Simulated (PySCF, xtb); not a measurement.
C2H3ClF2Si, SMILES F/C=C\[Si@H](F)Cl. The values are those of a single conformer.

Harmonic wavenumbers (cm⁻¹) from xtb 6.7.1 with GFN2-xTB at its own minimum, in rising order: 20, 113, 142, 180, 235, 372, 505, 579, 635, 663, 755, 763, 812, 881, 1017, 1190, 1291, 1682, 2398, 3057, 3081.

Question: What does PBE0-D3(BJ)/def2-SVP run with PySCF 2.14.0 give at its own minimum? (The exact figures need the calculation; the answer reports its results.)

Answer: 19, 130, 158, 225, 285, 427, 545, 627, 768, 781, 830, 843, 923, 982, 1050, 1259, 1380, 1725, 2322, 3203, 3224. Paired by order, the mean absolute difference is 71 cm⁻¹ and the zero-point energies are 29.1 and 31.0 kcal/mol.
